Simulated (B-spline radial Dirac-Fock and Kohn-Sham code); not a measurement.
# Atomic SCF run for Po⁴⁺

ΔSCF core binding energies without Breit or QED terms, calculated with a radial B-spline solver. Keys: rel is the Hamiltonian (dirac, or spin-free x2c and nr, where L3 and M5 stand for the whole 2p and 3d shells), method is hf or an exchange,correlation pair (spin-unpolarised, also for the hole states), nuc the nuclear model, radius_factor scales its radius, rmax is the box in bohr, h the logarithmic mesh step, order the B-spline order, points the quadrature points per cell, c_factor scales the speed of light, and damp, ndamp, maxit and tol steer the iteration. The run stops when the commutator error falls below 10·tol·max(1, Z/10), or the numerical noise floor, and the energy has settled to about 1e-8 Ha; the virial ratio is −V/T.

Input (task.json):

```json
{"items": [{"Z": 84, "q": 4, "cfg": [[1, 0, 2], [2, 0, 2], [2, 1, 6], [3, 0, 2], [3, 1, 6], [3, 2, 10], [4, 0, 2], [4, 1, 6], [4, 2, 10], [4, 3, 14], [5, 0, 2], [5, 1, 6], [5, 2, 10], [6, 0, 2]], "A": 209, "rrms": 5.5628, "do": "settings", "holes": ["K", "L3", "M5"],
  "settings": [{"rel": "dirac", "method": "hf", "nuc": "fermi", "radius_factor": 1.0, "rmax": 45.0, "h": 0.3, "order": 8, "points": 10, "c_factor": 1.0, "maxit": 60, "damp": 0.5, "ndamp": 3, "tol": 1e-08}]}]}
```

Command: `python xray2_run.py task.json out`

Ground-state iterations:

```
iter   energy (Ha)        error
   1   -22224.57528115  2.33e+00
   2   -22227.56639140  1.75e-01
   3   -22227.75500576  6.14e-02
   4   -22227.77647781  2.46e-02
   5   -22227.78047959  4.53e-03
   6   -22227.78071188  9.33e-04
   7   -22227.78071790  3.77e-04
   8   -22227.78071940  7.14e-05
   9   -22227.78071946  3.11e-06
  10   -22227.78071946  3.26e-07
```

The ground state converged in 10 iterations, with total energy -22227.78072 Ha, virial ratio 1.85258 and highest orbital energy -57.02 eV. ΔSCF binding energies: K (1s) 93682.8 eV, L3 (2p3/2) 13903.6 eV, M5 (3d5/2) 2735.5 eV.
